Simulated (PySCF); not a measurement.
AtSe⁺ at TPSS

Computed with TPSS; basis At def2-SVP with ECP60, Se def2-SVP; scalar-relativistic core potentials; PySCF 2.14.

```
state                                                                                                              : ³Σ⁻ (triplet), unpaired electrons π ↑↑
bond length                                                                                                        : 2.495 Å
harmonic wavenumber                                                                                                : 265 cm⁻¹
force constant                                                                                                     : 2.40 mdyn/Å
rotational constant Be                                                                                             : 0.04679 cm⁻¹
anharmonicity ωexe                                                                                                 : 0.578 cm⁻¹
vibration–rotation constant αe                                                                                     : 0.000128 cm⁻¹
bond order (Mayer)                                                                                                 : 1.92
dipole moment (positive dipole points towards Se; it is taken about the centre of mass and depends on that origin) : 0.96 D
```

These are scalar-relativistic numbers at best; spin–orbit coupling would shift them, the dissociation energy most. The state is the lowest determinant that a PBE0 search found; another state may lie lower at other levels.
